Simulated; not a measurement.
A set of 12 reactions (group exchange), with CCSD(T)/CBS values in kJ/mol:

```
                                                                  reaction      ΔE
                         `CC1C[SiH2]S1` + `FCS` → `CC(F)S` + `C1CS[SiH2]1`    -4.5
        `[NH2][GaH][OH]` + `O[SiH2]OC=S` → `[NH2][GaH][O][SiH2]O` + `OC=S`   -32.0
                   `CBC[SeH]` + `O=CO[SiH3]` → `O=C([SeH])O[SiH3]` + `CBC`     2.8
`[OH][AlH][BH][SeH]` + `N=C[SiH3]` → `N=C([SiH3])[SeH]` + `[BH2][AlH][OH]`   129.8
               `C=C=NB(C)C` + `C#[C][SnH3]` → `C[B](C)[SnH3]` + `C#CN=C=C`   205.9
                   `O=C[SiH](O)Cl` + `C1=CN1` → `O[SiH](Cl)C1=CN1` + `C=O`   -51.5
     `CBC[SeH]` + `[AlH2][SiH2][SiH3]` → `CB[SiH2][SiH2][AlH2]` + `C[SeH]`    42.2
                                  `CB(F)BC=N` + CH₃OH → `BB(C)F` + `N=CCO`     0.1
                        `NC[SeH]` + `B[SiH2]F` → `B[SiH](F)[SeH]` + CH₃NH₂  -129.7
               `C[Si](S)(Cl)Cl` + `CCC(O)O` → `C[Si](O)(S)Cl` + `CCC(O)Cl`   -14.1
`C/N=C/N[SiH3]` + `C1N[SiH2][SiH2]1` → `[SiH3][SiH]1NC[SiH2]1` + `C/N=C\N`    60.2
                             `FCOCC(F)F` + `FCCF` → `FCC(F)CC(F)F` + `OCF`   -59.3
```

Computed with an electronic-structure code on PBE0-D4/def2-TZVP structures; ΔE is electronic, products minus reactants. CBS: MP2 limit from def2 TZ/QZ plus the TZ coupled-cluster correction, frozen cores. This one scheme is used for every species. Double bonds are as drawn, so ΔE can hold a change between cis and trans. DFT in def2-TZVPP. def2 core potentials past Kr. For Ga, Se, Sn outer-core shells are correlated without core-valence functions, which leaves a few kJ/mol of doubt a bond. Scalar relativity is left out up to krypton. One conformer a species, not always the lowest. Close contacts that the SMILES don't draw, and that count in the energies: Se···B 2.35 Å in `CBC[SeH]`; Se···B 2.25 Å in `B[SiH](F)[SeH]`.

(1) Give the mean, mean absolute and largest difference (level minus CCSD(T)/CBS, kJ/mol) for: PBE0-D4, ωB97X-V, ωB97M-V, B2PLYP, r2SCAN, PBE0, MP2/def2-TZVPP, SCS-MP2/def2-TZVPP, CCSD/def2-TZVPP, CCSD(T)/def2-TZVPP, SCS-MP2/def2-QZVPP, HF/CBS(def2), MP2/CBS(def2), CCSD/CBS(def2). (An estimate is asked.)

The largest T1 diagnostic in the set is 0.018, for `OC=S` (customary mark 0.02).

CCSD(T)/CBS is a level of theory with its own doubt, and the functionals carry their triple-zeta basis error, so these figures describe this set and don't rank the functionals.

Results:

(1) The program gave:
| level | mean | mean absolute | largest |
| --- | --- | --- | --- |
| PBE0-D4 | -4.9 | 6.4 | -18.5 |
| ωB97X-V | -1.6 | 4.9 | -9.7 |
| ωB97M-V | -1.0 | 3.2 | -6.1 |
| B2PLYP | 0.2 | 3.0 | -8.8 |
| r2SCAN | -4.7 | 5.4 | -17.6 |
| PBE0 | -3.9 | 5.9 | -17.3 |
| MP2/def2-TZVPP | 0.8 | 5.0 | 10.7 |
| SCS-MP2/def2-TZVPP | 2.5 | 4.9 | 11.5 |
| CCSD/def2-TZVPP | 1.8 | 3.0 | 11.4 |
| CCSD(T)/def2-TZVPP | 1.1 | 1.8 | 4.8 |
| SCS-MP2/def2-QZVPP | 1.9 | 4.3 | 11.1 |
| HF/CBS(def2) | 5.4 | 13.0 | 56.6 |
| MP2/CBS(def2) | -0.3 | 4.4 | -10.4 |
| CCSD/CBS(def2) | 0.7 | 1.9 | 8.9 |

Wall times of runs on species here (4 to 15 atoms): PBE0-D4/def2-TZVPP single point (47 runs), 0.35 to 7 s each on 2 to 4 threads, plus one NVIDIA H100 GPU for 2 of the runs; wB97X-V/def2-TZVPP single point (47 runs), 0.95 to 14 s each on 2 to 4 threads, plus one NVIDIA H100 GPU for 2 of the runs; wB97M-V/def2-TZVPP single point (47 runs), 1.2 to 21 s each on 2 to 4 threads, plus one NVIDIA H100 GPU for 2 of the runs; CCSD(T)/def2-QZVPP single point (4 runs), 7 to 87 s each on 2 threads, plus one NVIDIA H100 GPU for one of the runs; PBE0-D4/def2-TZVP relaxation (47 runs), 4.1 s to 1.9 min each on 2 to 4 threads, plus one NVIDIA H100 GPU for 2 of the runs; PBE0-D4/def2-TZVP vibrational analysis (33 runs), 4 s to 5.3 min each on 2 to 4 threads, plus one NVIDIA H100 GPU for one of the runs. They ran on various AMD EPYC, Arm Neoverse and Intel Xeon processors (where recorded). Some hosts and some GPUs were shared, and the program was a development build.
